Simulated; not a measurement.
Born–Oppenheimer molecular dynamics of CHAlFN (5 atoms, charge 0, multiplicity 1). It goes on from the last frame of an earlier run, with new velocities.

Computed with UHF/def2-SVP.

```yaml
ensemble: NVE (velocity Verlet)
time_step: 1 fs
steps_asked: 150
starting_velocities_drawn_for: 2000 K
masses: H 10 u
seed: 832491
```

First frame:

```xyz
5
Properties=species:S:1:pos:R:3
N 2.054 -0.815 0.737
C 1.194 -0.333 0.180
Al -0.618 0.392 -0.262
F -1.139 -0.036 -1.778
H -1.526 1.054 0.749
```

**Question.** What does the run give?

**Answer.** The run went to its last step.

```yaml
steps_done: 150
time_covered: 150 fs
mean_temperature_over_the_second_half: 1188 K
spread_of_the_potential_energy_over_the_second_half: 29.3 meV per atom
mean_potential_energy_of_the_second_half_above_the_start: 63.4 meV per atom
```

The conserved energy stayed within 0.94 meV per atom of its start (net change 0.14 meV per atom), so the integration is sound. A run of 0.15 ps of so small a system gives no equilibrium averages.

**Question.** What happens to the structure?

**Answer.** The same pairs are bonded in the first frame and the last. Pairs count as bonded within 1.25 times the sum of covalent radii (0.12 Å more for H–H). The details hang on the random start.

**Question.** How do temperature and energy run in time?

**Answer.** 
| time (fs) | T (K) | potential energy less start (eV) | conserved less start (meV/atom) |
| --- | --- | --- | --- |
| 0.0 | 2000 | 0.000 | 0.00 |
| 7.0 | 1173 | 0.323 | 0.47 |
| 14.0 | 998 | 0.390 | 0.37 |
| 21.0 | 949 | 0.410 | 0.47 |
| 28.0 | 970 | 0.403 | 0.64 |
| 35.0 | 1507 | 0.194 | 0.50 |
| 42.0 | 983 | 0.399 | 0.88 |
| 49.0 | 951 | 0.411 | 0.84 |
| 56.0 | 1585 | 0.163 | 0.42 |
| 63.0 | 1082 | 0.359 | 0.63 |
| 70.0 | 1110 | 0.346 | 0.25 |
| 77.0 | 777 | 0.476 | 0.39 |
| 84.0 | 896 | 0.429 | 0.16 |
| 91.0 | 1218 | 0.303 | -0.12 |
| 98.0 | 473 | 0.594 | 0.30 |
| 105.0 | 1125 | 0.339 | -0.04 |
| 112.0 | 1282 | 0.281 | 0.52 |
| 119.0 | 1366 | 0.249 | 0.68 |
| 126.0 | 1668 | 0.132 | 0.63 |
| 133.0 | 1343 | 0.259 | 0.87 |
| 140.0 | 1469 | 0.209 | 0.69 |
| 147.0 | 1350 | 0.256 | 0.71 |

Run time: 96 s on 1 thread of Arm Neoverse V2, with other jobs on the host, peak memory 0.23 GiB.
